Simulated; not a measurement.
trans-Cr(phosphinine)2(CO)4 (C₁₄H₁₀CrO₄P₂). Total charge 0; singlet. Geometry PBE-D4/def2-SVP, basis def2-TZVP.

```tsv
run	HOMO (eV)	LUMO (eV)
A	-5.23	-2.45
B	-5.92	-1.81
C	-6.03	-1.78
D	-5.12	-2.54
```

Single mean-field runs in def2-TZVP are fitted with def2-universal-jkfit. No other spin state of charge 0 was run. Another isomer (singlet) lies 0.07 eV lower at PBE0-D4/def2-TZVP; other spin states weren't run for this one.

Problem. The runs used PBE, PBE0, r2SCAN, r2SCAN0. Estimate which is which.

Solution. A r2SCAN (0 % exact exchange); B PBE0 (25 % exact exchange); C r2SCAN0 (25 % exact exchange); D PBE (0 % exact exchange). Exact exchange lowers occupied and raises empty levels; among semilocal functionals meta-GGAs tend to open the gap a little, and such runs are hard to tell apart. The gap grows from 2.58 eV (PBE) to 4.26 eV (r2SCAN0). The restricted singlet is unstable towards broken spin symmetry in Hartree–Fock (as tested in another run); at r2SCAN-D4/def2-TZVP, PBE0-D4/def2-TZVP, r2SCAN0-D4/def2-TZVP, PBE-D4/def2-TZVP this wasn't settled.

Time and hardware: 4 timed runs behind this (inputs of 31 atoms) took 4.5 to 5 s of wall time each, on one NVIDIA H100 GPU, with 2 threads of AMD EPYC 7R13. Among them: PBE-D4/def2-TZVP single point, 4.5 s; r2SCAN0-D4/def2-TZVP single point, 5 s. This isn't a like-for-like benchmark. The hosts and some GPUs were shared, and the program was a development build.
